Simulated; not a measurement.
Total energies of Ti(C5H4F)Cl3 (C5H4Cl3FTi) from the program at PBE0-D4/def2-TZVP, gas phase (1 Eh = 27.2114 eV = 2625.5 kJ/mol). The reference geometry is relaxed at PBE-D4/def2-SVP.

```xyz
14

Ti    0.376    0.319    1.158
C    -0.537   -1.273   -0.430
F    -0.875   -2.505   -0.067
C    -1.397   -0.142   -0.380
C    -0.635    0.972   -0.844
C     0.681    0.518   -1.159
C     0.753   -0.879   -0.887
H    -2.434   -0.140   -0.029
H    -0.988    2.009   -0.901
H     1.512    1.146   -1.501
H     1.626   -1.533   -0.979
Cl   -1.259    0.346    2.650
Cl    1.353    2.295    1.375
Cl    1.824   -1.134    1.994
```

```tsv
state	geometry	energy (Eh)
charge 0 singlet	reference	-2522.26224
charge 1 doublet	reference	-2521.91404
free Ti atom (triplet)	–	-849.14317
free C atom (triplet)	–	-37.80537
free F atom (doublet)	–	-99.67617
free H atom (doublet)	–	-0.50104
free Cl atom (doublet)	–	-459.99739
```

Work out the vertical ionisation energy to the doublet.

E(charge 1 doublet) − E(charge 0 singlet) = -2521.91404 − (-2522.26224) = 0.34820 Eh = 9.48 eV. For comparison, −ε of the highest occupied level is 7.81 eV at this level, 1.67 eV less.

What is the binding energy per atom against free atoms?

Atoms: 1 × (-849.14317) + 5 × (-37.80537) + 1 × (-99.67617) + 4 × (-0.50104) + 3 × (-459.99739) = -2519.84252 Eh. Binding: -2519.84252 − (-2522.26224) = 2.41972 Eh = 65.84 eV, or 4.70 eV for each of 14 atoms (no zero-point energy, no counterpoise term).

Of two timed runs behind this (PBE0-D4/def2-TZVP single point; inputs of 14 atoms), the shorter needed 23 s of wall time and the longer 4 min, on 4 threads of Arm Neoverse V1. Launch command: `dft run in.yaml --threads 4 --pin off --events-out ev --progress --plain --max-ram 6963MiB`. The hosts were shared, and the program was a development build.
